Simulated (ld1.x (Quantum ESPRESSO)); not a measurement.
# Scattering properties, PAW potential for Es

Es (Z = 99), PAW, made with ld1.x (Quantum ESPRESSO) 7.5 (BLYP, scalar-relativistic). Core [Xe] 4f14 5d10, reference 5f11 6s2 6p6 6d1 7s1 7p0. Waves: 6s (bound): rcut 1.85, rcutus 2.00 bohr; 7s (bound): rcut 1.85, rcutus 2.00 bohr; 6p (bound): rcut 2.45, rcutus 2.80 bohr; 7p (bound, empty): rcut 2.45, rcutus 2.80 bohr; 6d (bound): rcut 3.70, rcutus 4.65 bohr; 6d channel at 2.7 Ry: rcut 3.70, rcutus 4.65 bohr; 5f (bound): rcut 0.80, rcutus 1.05 bohr; 5f channel at 3.2 Ry: rcut 0.80, rcutus 1.05 bohr. Local part: all-electron potential smoothed inside 4.30 bohr (lloc = -1). Core correction: a·sin(br)/r model core inside 0.95 bohr. Augmentation charge: PSQ, inside the norm-conserving radii.

The phase is arctan(r·u′/u) with u = r·R(r), unwrapped; energies in Ry, scanned from -6 to 5 Ry. A pole is an energy at which the radial function vanishes at the test radius. The pseudo phase is shifted by a multiple of π to meet the all-electron one at the reference energy, and phase errors are pseudo minus all-electron; the curves can meet again beyond the range given. Levels narrower than the energy grid can be missing from the lists of poles.

| channel | radius (bohr) | reference energy (Ry) | poles, all-electron | poles, pseudo | unbroken range about the reference energy with phases within 0.05 rad | phase error 1 Ry above the reference energy (rad) |
| --- | --- | --- | --- | --- | --- | --- |
| s | 5.07 | -0.30 | -0.09, 1.94 | -0.09, 2.13 | below 0.6 | +0.155 |
| p | 5.07 | -0.07 | 0.52, 2.84 | 0.53, 3.10 | below 1.3 | +0.008 |
| d | 5.07 | -0.05 | 0.09, 1.59, 4.22 | 0.15, 2.36 | -0.1 to 0.0 | +2.550 |
| f | 5.07 | -0.32 | 1.25, 3.28 | 1.34, 3.28 | below 0.3 | +0.193 |

Phases in the s channel:

```tsv
E (Ry)	all-electron	pseudo
-6.00	1.488	1.488
-5.74	1.486	1.486
-5.48	1.484	1.484
-5.22	1.482	1.482
-4.96	1.480	1.480
-4.70	1.477	1.477
-4.44	1.474	1.474
-4.18	1.471	1.471
-3.92	1.467	1.467
-3.66	1.464	1.464
-3.40	1.459	1.459
-3.14	1.454	1.454
-2.88	1.448	1.448
-2.62	1.442	1.442
-2.36	1.433	1.433
-2.10	1.424	1.424
-1.84	1.411	1.411
-1.58	1.395	1.395
-1.32	1.373	1.373
-1.06	1.337	1.337
-0.80	1.268	1.268
-0.54	1.029	1.030
-0.28	-1.173	-1.173
-0.02	-1.626	-1.624
0.24	-1.772	-1.765
0.50	-1.982	-1.952
0.76	-2.899	-2.635
1.02	-4.270	-4.141
1.28	-4.535	-4.488
1.54	-4.633	-4.602
1.80	-4.689	-4.662
2.06	-4.731	-4.703
2.32	-4.770	-4.737
2.58	-4.816	-4.769
2.84	-4.886	-4.805
3.10	-5.046	-4.856
3.36	-5.920	-4.946
3.62	-7.424	-5.198
3.88	-7.662	-6.601
4.14	-7.744	-7.496
4.40	-7.787	-7.670
4.66	-7.816	-7.741
4.92	-7.839	-7.780
```

Run time: the run behind this took 2.8 s of wall time on one thread (processor not recorded).
